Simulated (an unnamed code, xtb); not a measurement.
One start relaxed at several levels (xtb for GFN2-xTB, else the unnamed code in def2-TZVP with def2 ECPs; the unnamed code runs unrestricted): C2H5Te (intended: SMILES [CH2][Te]C), torsions set: C1-Te2-C3-H6 = -60 deg, H4-C1-Te2-C3 = 60 deg.

```xyz
8

C      0.8006    -0.5481    -1.4919
Te     1.0486    -0.9642     0.5013
C     -0.5173     0.3735     1.1280
H      0.9389     0.4724    -1.8018
H      0.0719    -1.1185    -2.0419
H     -0.2944     1.3883     0.8172
H     -1.4470     0.0531     0.6819
H     -0.6014     0.3435     2.2072
```
Charge 0, spin multiplicity 2.

Bonds are judged by distance (1.2 times the sum of covalent radii, 1.32 for bridging hydrogen, 1.5 where pieces are held stiffly; atoms across a flat four-ring of two O, N, S or halogen bridges, and doubly bridged s-block atoms, are not joined).

The multiplicity alone is fixed; the levels may sit in different spatial states.

```tsv
level	first stationary point	lowering from it (kcal/mol)	final structure	point group	C–Te bonds (Å)	C–H bonds (Å)	lowest mode (cm⁻¹)	rough cost (core-s, shared machine)
GFN2-xTB	minimum	0.0	same bonds	C1	2.050 to 2.153	1.074 to 1.082	85	-
PBE	minimum	0.0	same bonds	C1	2.041 to 2.157	1.088 to 1.096	102	300
PBE0	minimum	0.0	same bonds	…	…	…	48	500
```

Task: Estimate the withheld PBE0 entries.

Result: 
- PBE0, point group: Cs
- PBE0, C–Te bonds (Å): 2.028 to 2.133
- PBE0, C–H bonds (Å): 1.081 to 1.089

Spin–orbit coupling is left out, which matters for heavy atoms.
GFN2-xTB: This xTB method has no spin polarisation; the multiplicity only sets the occupations.
PBE: At the end point <S²> = 0.75.
PBE0: At the end point <S²> = 0.76.
